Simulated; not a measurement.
Pulling on the Br1–H2 bond in HBr (multiplicity 1 held). Energies count from the point at 1.425 Å.


Restricted levels (R-, RO-) in cc, def2 and unpolarised 6-31G sets keep to the state of the molecule at rest. Unrestricted levels (U-) break spin symmetry where that is lower. Active spaces are followed from rest. Levels need not reach the same state.

Frozen-core correlation. Filled d and f shells under p-block atoms count as core.

Codes used: the program.

| level | energy at R = 5.699 Å (kJ/mol) |
|---|---|
| R-PBE/cc-pVTZ | ? |
| U-PBE/cc-pVTZ | 388.7 |
| R-r2SCAN/cc-pVTZ | ? |
| U-r2SCAN/cc-pVTZ | 390.1 |
| U-wB97X-V/cc-pVTZ | 385.7 |
| U-MP2/cc-pVTZ | 377.0 |
| R-CCSDT/cc-pVTZ | 382.9 |
| R-CCSDT(Q)/cc-pVTZ | 378.2 |
| FIC-MRCISD+Q on CASSCF(8,5)/cc-pVTZ | 379.2 |

Task: Fill in the missing entries.

Result: 
- R-PBE/cc-pVTZ, energy at R = 5.699 Å (kJ/mol): 529.3
- R-r2SCAN/cc-pVTZ, energy at R = 5.699 Å (kJ/mol): 568.7

Doubts at one or more of the structures used: a restricted determinant that unrestricted orbitals would lower (R-PBE/cc-pVTZ, R-r2SCAN/cc-pVTZ, R-CCSDT/cc-pVTZ, R-CCSDT(Q)/cc-pVTZ); a spin-contaminated determinant (U-PBE/cc-pVTZ, U-r2SCAN/cc-pVTZ, U-wB97X-V/cc-pVTZ, U-MP2/cc-pVTZ); other coupled-cluster roots lie near (R-CCSDT/cc-pVTZ, R-CCSDT(Q)/cc-pVTZ); T1 above 0.05 (R-CCSDT/cc-pVTZ, R-CCSDT(Q)/cc-pVTZ).
